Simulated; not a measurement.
The structure below was handed to an optimiser as a first guess. GeI4, start shape: square planar.

```xyz
5

Ge     0.0000     0.0000     0.0000
I      2.5659     0.0000     0.0000
I      0.0000     2.5659     0.0000
I     -2.5659     0.0000     0.0000
I      0.0000    -2.5659     0.0000
```
Charge 0, spin multiplicity 1.

Level of theory: PBE0/def2-TZVP with def2 ECPs, restricted.

After 4 energy evaluations the energy has fallen by 0.34 kcal/mol and the intended bonds are there, in a shape that is square planar. The end point (D4h): first-order saddle, 52i cm⁻¹. The lowest imaginary mode moves mainly I2, I3, I4, I5. The symmetry of the start probably held the run here.
Pushed off the saddle, the structure relaxes by a further 50.8 kcal/mol and now the bonds are those of the previous point, in a shape that is tetrahedral (now against before: Ge–I 2.51 against 2.59 Å; sorted bond angles differing by up to 71°). The end point (Td): minimum.

Final distances Ge1–I2 2.506 Å, Ge1–I3 2.506 Å, Ge1–I4 2.506 Å, Ge1–I5 2.506 Å; angles at Ge1 109, 109, 109, 109, 109, 109°.

Bonds are judged by distance (1.2 times the sum of covalent radii, 1.32 for bridging hydrogen, 1.5 where pieces are held stiffly; atoms across a flat four-ring of two O, N, S or halogen bridges, and doubly bridged s-block atoms, are not joined).
